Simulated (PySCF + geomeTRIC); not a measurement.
Species: [W(CH3)6] (charge 0, multiplicity 1).

Problem. Give a relaxed geometry from PySCF + geomeTRIC with BP86-D3(BJ)/def2-SVP.

Solution. the end point of this relaxation.
Z-matrix (Å, degrees):
```
W
C 1 2.1373
H 2 1.1076 1 117.85
H 2 1.1116 3 108.76 1 127.11
H 2 1.1171 3 108.40 4 116.89
C 1 2.1380 2 95.85 3 -76.86
H 6 1.1075 1 117.95 2 -174.16
H 6 1.1117 7 108.74 1 126.88
H 6 1.1169 7 108.41 8 116.85
C 1 2.1380 2 95.79 3 -173.57
H 10 1.1078 1 117.46 2 -75.79
H 10 1.1113 11 108.75 1 127.24
H 10 1.1169 11 108.36 12 116.88
C 1 2.2047 2 76.17 3 51.55
H 14 1.1056 1 117.15 2 173.06
H 14 1.1115 15 108.95 1 125.32
H 14 1.1143 15 108.52 16 117.19
C 1 2.2049 2 128.72 3 109.57
H 18 1.1056 1 117.13 2 -100.46
H 18 1.1114 19 108.93 15 160.83
H 18 1.1142 19 108.52 20 117.22
C 1 2.2049 2 135.02 3 -0.62
H 22 1.1056 1 117.16 2 88.75
H 22 1.1115 23 108.94 19 160.73
H 22 1.1142 23 108.55 24 117.24
```
